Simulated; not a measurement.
Values are calculated unless marked as measured or tabulated.
All-electron atom: Bk13+ in [Hg] 5f1.75 6p2 6d0.25 (fractional occupations, a model configuration). Code: a radial shooting solver on a logarithmic mesh with Libxc functionals. Model: Dirac Kohn-Sham, PBEsol, spin-unpolarised, spherical densities, point nucleus; open shells fill j = l - 1/2 first.

Radial electron density D(r) = 4 pi r^2 rho(r):

```
   r/bohr * D(r) (the largest magnitude, 187, reaches the edge; | marks zero)
 0.002541 |                        *
 0.003389 |                               *
 0.004521 |                                      *
 0.006029 |                                           *
 0.008106 |                                             *
  0.01081 |                                           *
  0.01442 |                                       *
  0.01923 |                                       *
  0.02565 |                                              *
  0.03421 |                                                      *
  0.04563 |                                                     *
  0.06135 |                                              *
  0.08183 |                                               *
   0.1091 |                                                      *
   0.1456 |                                            *
   0.1942 |                                  *
    0.259 |                                       *
   0.3482 |                              *
   0.4643 |               *
   0.6193 |            *
    0.826 |        *
    1.102 |   *
    1.469 |*
    1.976 *
    2.635 *
    3.514 *
```

D(r) has 4 maxima, at r = 0.00791, 0.0389, 0.109, 0.267 bohr, and minima at 0.0167, 0.0686, 0.193 bohr, inside which lie 2.09, 10.85, 30.23 electrons.

Run time: the run behind this took 0.24 s of wall time on one thread (processor not recorded).
